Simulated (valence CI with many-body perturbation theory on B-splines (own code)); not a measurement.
# Cf XXVIII: calculated level list

Computed by valence CI with perturbative core correlation (CI+MBPT): three valence electrons over a frozen Dirac-Fock core [Xe] 4f14, a basis of 9 s, 9 p, 10 d, 8 f, 5 g, 3 h, 1 i functions for each j, with the one-electron correlation potential Σ1, the two-electron term Σ2, the three-electron term Σ3, Breit, model QED; selected CI, second order for the rest (own B-spline code, finite nucleus).

No measured spectrum was set against this ion. As an estimate, large intervals hold to a few tenths of a per cent, small ones and those within an open d or f shell to about a per cent. Only levels of the ground parity were solved; by the run's estimate the other parity begins above the list, which can be wrong where configurations are misplaced.

Levels 1 to 19 of 19, with energies above the lowest level, (5d3/2^3) J=3/2. "Leading %" is the weight of the configuration and term that name the level; weights of strongly mixed levels are sums over their largest components and can fall short. In the jj column 3d3/2^4 stands for four electrons in 3d with j = 3/2. Lifetimes count E1, E2, E3, M1 and M2 decay at the calculated energies, and are blank where another channel may lead or the interval is too uncertain; long ones can be off by a factor of two.

```
No.  Configuration  Term     J  E (eV)  Leading %      g             Leading jj  Lifetime
  1            5d3    4F   3/2   0.000         45  0.722         5d3/2^3 (98 %)          
  2            5d3    4F   5/2  14.555         82  1.059   5d3/2^2 5d5/2 (99 %)   25.9 μs
  3            5d3    4P   3/2  15.965         39  1.184   5d3/2^2 5d5/2 (99 %)   32.7 μs
  4            5d3    2G   7/2  17.161         49  1.046   5d3/2^2 5d5/2 (97 %)   5.82 ms
  5            5d3    2H   9/2  17.266         47  1.041   5d3/2^2 5d5/2 (99 %)          
  6            5d3    4P   1/2  17.299         58  1.828  5d3/2^2 5d5/2 (100 %)   85.6 μs
  7            5d3    2D   5/2  22.825         43  1.252   5d3/2^2 5d5/2 (96 %)    224 μs
  8            5d3    4F   7/2  31.411         66  1.125   5d3/2 5d5/2^2 (98 %)   14.0 μs
  9            5d3    4F   9/2  32.647         51  1.139   5d3/2 5d5/2^2 (98 %)   24.2 μs
 10            5d3    4P   3/2  33.653         41  1.121   5d3/2 5d5/2^2 (99 %)   11.9 μs
 11            5d3    2P   1/2  34.363         58  1.504  5d3/2 5d5/2^2 (100 %)   18.2 μs
 12            5d3    4P   5/2  34.659         41  1.298   5d3/2 5d5/2^2 (96 %)   22.6 μs
 13            5d3    2H  11/2  35.042        100  1.089  5d3/2 5d5/2^2 (100 %)   59.2 μs
 14            5d3    2D   5/2  36.841         46  1.095   5d3/2 5d5/2^2 (98 %)   37.4 μs
 15            5d3    2F   7/2  37.046         78  1.092   5d3/2 5d5/2^2 (98 %)   46.0 μs
 16            5d3    2D   3/2  41.783         79  0.889   5d3/2 5d5/2^2 (96 %)   22.3 μs
 17            5d3    2G   9/2  49.428         50  1.167         5d5/2^3 (99 %)   11.8 μs
 18            5d3    2D   3/2  52.565         43  1.138         5d5/2^3 (96 %)   11.2 μs
 19            5d3    2D   5/2  55.164         60  1.171         5d5/2^3 (97 %)   9.06 μs
```

The ionisation energy to 5d2 3F_2 of the next ion comes out as 779.46 eV (NIST: 778 ± 4 eV (theoretical)). All 19 levels together are meant to be complete up to 57.370 eV.

Cost: the run behind this took 76 s of wall time on one thread of Arm Neoverse V1. The host was shared with other jobs.
